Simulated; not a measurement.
technetium atom (Tc), sextet (core potentials on Tc).

The input:
Input:
```yaml
crystal:
  periodic: [false, false, false]
  atoms:
    - {symbol: Tc, position_ang: [0.00000000, 0.00000000, 0.00000000]}
basis:
  gaussian:
    orbitals: def2-SV_P_.json
hamiltonian:
  xc: cam_b3lyp
magnetization: {spin_polarized: true, initial_magnetization: 5}
```
The basis file holds def2-SV(P) in the JSON format of the Basis Set Exchange.

Problem. What does this run give for the total energy, <S^2>, number of basis functions?

Solution. 
```
Property                           Value
-------------------------  -------------
total energy               -80.635956 Ha
<S^2>                              8.760
number of basis functions             24
```
